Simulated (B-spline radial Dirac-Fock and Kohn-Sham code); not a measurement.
**Elastic scattering of 64 eV electrons by neutral tennessine**

Method: relativistic (Dirac) partial waves in the static field of the Dirac-Fock atom with Furness-McCarthy exchange, without polarisation or absorption potentials. Computed with an atomic code on a B-spline grid. Below a few hundred eV the neglected polarisation potential matters, most of all at small angles.

The run's input, task.json:

```json
{"items": [{
  "Z": 117,
  "q": 0,
  "cfg": [[1, 0, 2], [2, 0, 2], [2, 1, 6], [3, 0, 2], [3, 1, 6], [3, 2, 10], [4, 0, 2], [4, 1, 6], [4, 2, 10], [4, 3, 14], [5, 0, 2], [5, 1, 6], [5, 2, 10], [5, 3, 14], [6, 0, 2], [6, 1, 6], [6, 2, 10], [7, 0, 2], [7, 1, 5]],
  "A": 294,
  "rrms": 6.1289,
  "do": "elastic",
  "energies": [[64.0, 0]],
  "theta": [5, 10, 15, 20, 25, 30, 35, 40, 45, 50, 55, 60, 65, 70, 75, 80, 85, 90, 95, 100, 105, 110, 115, 120, 125, 130, 135, 140, 145, 150, 155, 160, 165, 170, 175]
}]}
```

Command: `python xray2_run.py task.json out`

```
θ (°)  dσ/dΩ (a₀²/sr)  Sherman function
    5            73.7            -0.008
   10            57.6            -0.016
   15            39.2            -0.026
   20            23.9            -0.034
   25            13.5            -0.028
   30            7.78             0.021
   35            5.41             0.133
   40            5.09             0.236
   45            5.60             0.275
   50            5.97             0.283
   55            5.64             0.290
   60            4.58             0.303
   65            3.14             0.310
   70            1.85             0.252
   75            1.12            -0.054
   80            1.09            -0.489
   85            1.55            -0.568
   90            2.14            -0.500
   95            2.50            -0.440
  100            2.42            -0.407
  105            1.94            -0.397
  110            1.28            -0.400
  115           0.704            -0.361
  120           0.408            -0.099
  125           0.420             0.258
  130           0.619             0.303
  135           0.812             0.253
  140           0.843             0.213
  145           0.670             0.196
  150           0.375             0.208
  155           0.107             0.295
  160         0.00173            -0.156
  165           0.101            -0.164
  170           0.336            -0.057
  175           0.568            -0.021
```

The total elastic cross section is 49.6 a₀², the first transport cross section 18.5 a₀² and the second, weighted with (3/2) sin²θ, 29.8 a₀². The mean deflection is ⟨1 − cos θ⟩ = 0.373, and 14 % of the collisions scatter beyond 90°.

On this grid of angles the cross section has minima near 40°, 80°, 120°, 160°, from interference among the few low partial waves with large phase shifts.

Phase shifts modulo π (rad) for κ = −1 to −5: -0.602, -0.538, -0.497, -1.281, 1.346.
